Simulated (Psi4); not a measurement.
Here is a job for Psi4.
```
memory 2 GB

molecule {
0 1
S    -0.14531803    1.88721650   -0.97315369
Si   -0.04840659   -0.03890473    0.00742708
S     1.96715216   -0.42299524    0.69362738
Cl   -0.62426847   -1.39507744   -1.36170540
Cl   -1.21650610   -0.08436639    1.64413777
H     0.27753454    2.59740293    0.06417464
H     2.54397939   -0.32973179   -0.49708308
}

set {
  basis cc-pvdz
  freeze_core true
}

energy('mp4')
print_variables()
```

Q: What does this run give for the number of basis functions, total energy, MP2 correlation energy, nuclear repulsion energy?

A: 
```json
{
  "number_of_basis_functions": "100",
  "total_energy": "-2005.0290 Eh",
  "MP2 correlation energy": "-0.6232 Eh",
  "nuclear_repulsion_energy": "521.2658 Eh"
}
```
